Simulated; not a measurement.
# One elementary step

Start structure (CH$_{6}$AlFS, closed shell), relaxed at PBE0-D4/def2-TZVP:

| atom | x (Å) | y (Å) | z (Å) |
| --- | --- | --- | --- |
| Al1 | -0.0240 | -0.7618 | 0.2723 |
| H2 | -1.1438 | -1.6745 | -0.3964 |
| C3 | 1.5071 | -0.0792 | -0.7239 |
| F4 | 0.1376 | -0.9494 | 1.9283 |
| H5 | -2.3090 | 1.1710 | -0.3938 |
| S6 | -1.4315 | 1.3739 | 0.6040 |
| H7 | 1.2091 | 0.3387 | -1.6912 |
| H8 | 2.2237 | -0.8799 | -0.9350 |
| H9 | 2.0453 | 0.6981 | -0.1740 |
| H10 | -2.2145 | 0.7630 | 1.5096 |

The step: CH₄AlF ([CH3][AlH][F]) + H₂S → CH₄AlFS ([CH3][Al]([F])[SH]) + H₂; bonds formed: H2–H5; dative contacts that become bonds: Al1–S6; bonds broken: Al1–H2, H5–S6. Program: an electronic-structure code. Basis: def2-TZVPP and def2-QZVPP. Cores are frozen in the correlated methods. Extrapolation: Hartree–Fock as exp(−7.88 √X), correlation as X^−2.97. Energies below are by CCSD(T) at an estimated basis limit (MP2 extrapolated from triple and quadruple zeta, plus CCSD(T) − MP2 in triple zeta).

Q: What are the electronic barrier and the energy of the step, from the start structure to the end structure? (An estimate is asked for; the value comes from the calculation.)

A: By the calculation: Barrier 0.664 eV; step energy -0.582 eV (downhill); reverse barrier, their difference, 1.246 eV. Barrier and step energy count from the start structure, the reverse barrier from the end structure.

The saddle point: One imaginary mode of 919i cm⁻¹.
```tsv
pair	start (Å)	saddle (Å)	end (Å)
Al1–S6	2.58	2.41	2.18
H2–H5	3.07	1.19	0.75
Al1–H2	1.59	1.70	2.45
H5–S6	1.34	1.58	3.18
```

Zero-point energy (harmonic, PBE0-D4): ZPE is 1.709 eV at the start and 1.663 eV at the saddle, so the barrier goes from 0.664 to 0.617 eV.

T1 diagnostic: at most 0.012.

Exchanges of this kind with a chalcogen hydride build sulfide and selenide films.

Labels in which every atom is bracketed show which atoms are joined, not bond orders.

For scale, one of the runs: CCSD(T)/def2-TZVPP, 230 basis functions (an equivalent command: `dft run in.yaml --threads 4`). Time: 84 s of wall clock on 4 CPU threads; the host was shared. Peak host memory: 3.8 GiB.
